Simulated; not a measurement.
`C=[N][SnH2][CH3]` + H₂ → `C=[N][SnH3]` + CH₄  (hydrogenolysis of the Sn–C bond)

Computed with an electronic-structure code on PBE0-D4/def2-TZVP structures; ΔE is electronic, products minus reactants. CCSD(T)/CBS adds triple-zeta CCSD(T) − MP2 to the extrapolated MP2 energy (def2 sets, frozen cores). This one scheme is used for every species. Functionals use def2-TZVPP. B3LYP here is the variant with VWN-RPA as its local correlation; programs differ in this. def2 core potentials past Kr. For Sn outer-core shells are correlated without core-valence functions, which leaves a few kJ/mol of doubt a bond. Each species was taken in one conformer, which may not be the lowest.

`C=[N][SnH2][CH3]`:

Cartesian coordinates in Å:
```
C 1.642 -1.393 1.008
N 1.319 -0.787 -0.045
Sn 0.085 0.858 0.071
C -1.612 0.420 -1.142
H 1.330 -1.118 2.031
H 2.292 -2.278 0.950
H -0.323 1.090 1.726
H 0.976 2.184 -0.534
H -1.278 0.171 -2.149
H -2.152 -0.430 -0.725
H -2.279 1.281 -1.188
```

H₂:

```xyz
2

H     0.342    0.146    0.024
H    -0.342   -0.146   -0.024
```

`C=[N][SnH3]`:

Z-matrix (Å, degrees):
```
Sn
N 1 2.056
H 1 1.716 2 108.3
H 1 1.703 2 107.1 3 -120.4
H 1 1.703 2 107.1 3 120.4
C 2 1.258 1 119.1 3 -0.0
H 6 1.104 2 125.8 1 -0.0
H 6 1.099 2 119.5 1 -180.0
```

CH₄:

```xyz
5

C     0.000    0.000    0.000
H     0.933    0.327    0.459
H    -0.380   -0.872    0.531
H     0.180   -0.260   -1.043
H    -0.732    0.805    0.053
```

```json
{"level": "PBE-D4", "ΔE (kJ/mol)": "-38.1", "difference from CCSD(T)/CBS": "-5.8"}
{"level": "r2SCAN-D4", "ΔE (kJ/mol)": "-40.1", "difference from CCSD(T)/CBS": "-7.8"}
{"level": "ωB97X-V", "ΔE (kJ/mol)": "-42.0", "difference from CCSD(T)/CBS": "-9.7"}
{"level": "ωB97M-V", "ΔE (kJ/mol)": "-40.6", "difference from CCSD(T)/CBS": "-8.3"}
{"level": "B2PLYP", "ΔE (kJ/mol)": "-43.1", "difference from CCSD(T)/CBS": "-10.8"}
{"level": "PBE", "ΔE (kJ/mol)": "-42.7", "difference from CCSD(T)/CBS": "-10.4"}
{"level": "r2SCAN", "ΔE (kJ/mol)": "-41.5", "difference from CCSD(T)/CBS": "-9.2"}
{"level": "PBE0", "ΔE (kJ/mol)": "-45.7", "difference from CCSD(T)/CBS": "-13.4"}
{"level": "B3LYP", "ΔE (kJ/mol)": "-49.5", "difference from CCSD(T)/CBS": "-17.2"}
{"level": "HF/def2-TZVPP", "ΔE (kJ/mol)": "-61.9", "difference from CCSD(T)/CBS": "-29.6"}
{"level": "SCS-MP2/def2-TZVPP", "ΔE (kJ/mol)": "-36.1", "difference from CCSD(T)/CBS": "-3.8"}
{"level": "CCSD/def2-TZVPP", "ΔE (kJ/mol)": "-42.1", "difference from CCSD(T)/CBS": "-9.8"}
{"level": "CCSD(T)/def2-TZVPP", "ΔE (kJ/mol)": "-37.6", "difference from CCSD(T)/CBS": "-5.3"}
{"level": "SCS-MP2/def2-QZVPP", "ΔE (kJ/mol)": "-33.1", "difference from CCSD(T)/CBS": "-0.8"}
{"level": "MP2/CBS(def2)", "ΔE (kJ/mol)": "-24.6", "difference from CCSD(T)/CBS": "7.7"}
{"level": "CCSD/CBS(def2)", "ΔE (kJ/mol)": "-36.7", "difference from CCSD(T)/CBS": "-4.4"}
{"level": "CCSD(T)/CBS", "ΔE (kJ/mol)": "-32.3", "difference from CCSD(T)/CBS": "0"}
```

Largest T1 diagnostic among the species: 0.014.

The D4 term adds +7.3 kJ/mol with B3LYP and +4.1 kJ/mol with PBE0; it sums over pairs of atoms, weighted by their polarisabilities, and B3LYP, whose exchange is more repulsive, gets the larger term. In def2-TZVPP, CCSD(T) changes the Hartree–Fock value by +24.3 kJ/mol (the triples alone add +4.5 kJ/mol) and MP2 changes it by +32.0 kJ/mol.

CCSD(T)/CBS has its own doubt, a few kJ/mol and more with outer-core shells, so smaller differences from it don't rank the levels.

Wall-clock times of runs on species here (2 to 11 atoms): B97M-V/def2-TZVPP single point (3 runs), 0.15 to 11 s each on 2 threads; PBE0-D4/def2-TZVPP single point (4 runs), 0.05 to 2.9 s each on 2 to 4 threads; r2SCAN-D4/def2-TZVPP single point (4 runs), 0.2 to 5.5 s each on 2 to 4 threads; wB97X-V/def2-TZVPP single point (4 runs), 0.15 to 9 s each on 2 to 4 threads; PBE0-D4/def2-TZVP relaxation (4 runs), 0.15 to 34 s each on 2 to 4 threads; CCSD(T)/def2-TZVPP single point (4 runs), 0.1 s to 2.7 min each on 2 to 4 threads. They ran on Arm Neoverse V1 or Arm Neoverse V2 (where recorded). Some hosts were shared, and the program was a development build.
